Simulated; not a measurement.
Reactions of `N#CCF`.

Gas-phase electronic energies from the program, PBE0-D4/def2-TZVP geometries. CCSD(T)/CBS adds triple-zeta CCSD(T) − MP2 to the extrapolated MP2 energy (def2 sets, frozen cores). This one scheme is used for every species, atoms too. DFT in def2-TZVPP. No spin–orbit coupling; open shells (•) take unrestricted orbitals. Spin–orbit coupling would lower the free atoms: a little for C, F. Elements past krypton have def2 core potentials. Bonds to Br, Ge, I, Se are less sure, by a few kJ/mol each and by 10 to 20 or more in all where they break to atoms, as the def2 sets lack core-valence functions. Scalar relativity is left out up to krypton. Each species was taken in one conformer, which may not be the lowest.

| reaction | ωB97X-V (kJ/mol) |
| --- | --- |
| `N#CCF` + `CBN` → `CBNCF` + `C#N` | 7 |
| `N#CCF` → `FC1=CN1` | 308 |
| `N#CCF` + `[CH3][GeH3]` → `[CH3][GeH2][C]#N` + `CF` | -56 |
| `N#CCF` + `C[SeH]` → `C[Se]C#N` + `CF` | -2 |
| `N#CCF` → `C#N` + `[CH]F` | 379 |
| `N#CCF` + HI → `FCI` + `C#N` | 27 |
| `N#CCF` + CH₃OH → `COCC#N` + H–F | -24 |
| `N#CCF` → 2 C• + F• + 2 H• + N• | 2574 |
| `N#CCF` + HBr → `N#CCBr` + H–F | -25 |

(1) Give the CCSD(T)/CBS values in the same order. (Best estimate.)

Largest T1 diagnostic: 0.018, for `[CH]F`.

Results:

(1) The calculation gave: 5, 315, -63, -7, 369, 17, -33, 2563, -40 kJ/mol.

Wall times of runs on species here (2 to 12 atoms): PBE0-D4/def2-TZVPP single point (18 runs), 0.15 to 5.5 s each on 2 to 4 threads; PBE0-D4/def2-TZVP vibrational analysis (17 runs), 1.2 s to 5.5 min each on 2 threads. They ran on various AMD EPYC and Arm Neoverse processors (where recorded). Some hosts were shared, and the program was a development build.
